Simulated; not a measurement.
Coupled-cluster diagnostics for the cluster Pt2H4.

Geometry of the singlet (B3LYP-D4/def2-TZVP):

```xyz
6

Pt    0.943   -0.532   -0.493
Pt   -0.954    0.538    0.492
H     2.273   -1.717   -1.131
H    -2.606    1.329    0.902
H     2.552   -1.005   -1.369
H    -2.209    1.388    1.600
```

In the def2 sets Pt takes a core potential; there is no spin–orbit coupling. Correlated methods freeze no core orbitals; core or outer-core shells of Pt are correlated, in sets that lack core-valence functions. In the singlet, H3 and H5 lie 0.80 Å apart, H4 and H6 lie 0.80 Å apart (atoms count from 1), so H2 has formed as a molecule. Another isomer (singlet) lies 2.63 eV lower at PBE0-D4/def2-TZVP; other spin states weren't run for this one.

Question: Estimate the CCSD(T) correlation energy, the shares of MP2 and (T), T1 and the reference's ⟨S²⟩ for: charge 0, singlet, own geometry in def2-TZVPP; and the rough time on 4 threads of Arm Neoverse V2 on a shared host.

Answer: 
```
                          state       basis  correlation (eV)  MP2 share (%)  (T) share (%)     T1  ⟨S²⟩ (pure)  wall time                  remarks
charge 0, singlet, own geometry  def2-TZVPP           -35.737          103.6            5.2  0.036  0.00 (0.00)       76 s  restricted SCF unstable
```
Customary marks for T1 are 0.02 (closed shells), 0.045 (open shells) and about 0.05 (3d metals). T1 exceeds 0.02 in 1 of 1 rows and 0.045 in 0; the higher it lies, the less the single-reference result can be trusted.
